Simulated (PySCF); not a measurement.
A survey of $^{29}$Si NMR shifts

Gas phase, relativity neglected, rapidly exchanging positions averaged, one computed conformer. GIAO PBE0/pcSseg-1 shieldings; geometry: GFN2-xTB; PySCF 2.14.

Shieldings were converted by a linear fit to measured shifts: $^{29}$Si: δ = 279.94 − 0.822σ (rms 8.9 ppm, 72 shifts, 25.8 ppm with the 6 outliers that the fit left out vs TMS, solution or neat liquid). A few per cent of atoms miss by over 2 rms, more outside the fitted compound classes.

Problem. Give the $^{29}$Si shifts of `C[SiH2]C[SiH2]S[SiH2]O`, `O=C(O)[SiH]1C=C[SiH2]C=C1`, `[SiH3]N[C@]12CC[C@H](CC1)C2`, `[H]/N=C\[C@H]1C=CC[SiH2]1`.

Solution. 
```json
{"compound": "[CH3:1][SiH2:2][CH2:3][SiH2:4][S:5][SiH2:6][OH:7]", "environment": "Si6: silicon bonded to O, S, 2 H", "δ (ppm)": "-18.4"}
{"compound": "[CH3:1][SiH2:2][CH2:3][SiH2:4][S:5][SiH2:6][OH:7]", "environment": "Si4: silicon bonded to C, S, 2 H", "δ (ppm)": "-35.4"}
{"compound": "[CH3:1][SiH2:2][CH2:3][SiH2:4][S:5][SiH2:6][OH:7]", "environment": "Si2: silicon bonded to 2 C, 2 H", "δ (ppm)": "-46.0"}
{"compound": "[O:1]=[C:2]([OH:3])[SiH:4]1[CH:5]=[CH:6][SiH2:7][CH:8]=[CH:9]1", "environment": "Si4: silicon bonded to 3 C, H, in a 6-membered ring", "δ (ppm)": "-59.9"}
{"compound": "[O:1]=[C:2]([OH:3])[SiH:4]1[CH:5]=[CH:6][SiH2:7][CH:8]=[CH:9]1", "environment": "Si7: silicon bonded to 2 C, 2 H, in a 6-membered ring", "δ (ppm)": "-68.3"}
{"compound": "[SiH3]N[C@]12CC[C@H](CC1)C2", "environment": "silicon bonded to N, 3 H", "δ (ppm)": "-62.7"}
{"compound": "[H]/N=C\\[C@H]1C=CC[SiH2]1", "environment": "silicon bonded to 2 C, 2 H, in a 5-membered ring", "δ (ppm)": "-30.4"}
```

Problem. Order these by $^{29}$Si shift, lowest first.
A. [SiH3]O/C1=C/CC/C=C\CC1
B. C[S@@](=O)Cc1ccoc1[SiH3]
C. [SiH3]N[C@]12CC[C@H](CC1)C2
D. C=C(C)[Si@H](/C=C\C)NC

Solution. B (-80.6 ppm, silicon bonded to C, 3 H), C (-62.7 ppm, silicon bonded to N, 3 H), A (-46.3 ppm, silicon bonded to O, 3 H), D (-26.2 ppm, silicon bonded to 2 C, N, H).

Run times: 8 timed runs behind this (PBE0/pcSseg-1 NMR shielding; inputs of 16 to 24 atoms) took 26 s to 3 min of wall time each (median 69 s), on one thread of various Arm Neoverse and Intel Xeon processors (where recorded). Some hosts were shared with other jobs.
